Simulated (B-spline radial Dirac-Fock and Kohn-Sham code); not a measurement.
# Lr⁴³⁺: scattering cross sections and density moments

System: the Lr⁴³⁺ ion, [Kr] 4d10 4f14.

Model: Dirac-Fock densities. Program: a radial finite-basis atomic code.

* Sum of ⟨r⟩: 11.62 bohr
* Sum of ⟨r²⟩: 3.249 bohr²
* Sum of ⟨1/r⟩: 915.61 per bohr
* Langevin diamagnetic susceptibility: -2.57 × 10⁻⁶ cm³/mol
* Lamb shielding (α²/3)Σ⟨1/r⟩: 16250 ppm

Coherent scattering is the Thomson cross section weighted by f₀², without anomalous dispersion; incoherent scattering is Klein-Nishina weighted by S. The Lamb formula is the non-relativistic shielding expression. Electron correlation is left out. A dash stands where the photon energy is too low for the impulse approximation behind that column.

| hν (keV) | coherent (b) | incoherent (b) | incoherent per electron (b) |
| --- | --- | --- | --- |
| 1 | 2389 | – | – |
| 5 | 2248 | – | – |
| 8.0478 | 2043 | – | – |
| 20 | 1137 | 7.681 | 0.128 |
| 30 | 706.4 | 11.52 | 0.192 |
| 50 | 359.1 | 16.58 | 0.276 |
| 200 | 38.16 | 20.70 | 0.345 |
| 1000 | 1.978 | 12.37 | 0.206 |

Incoherent scattering overtakes coherent scattering between 200 and 1000 keV.

Values without a named source are computed, but for edge energies of neutral atoms, which are taken from tables.
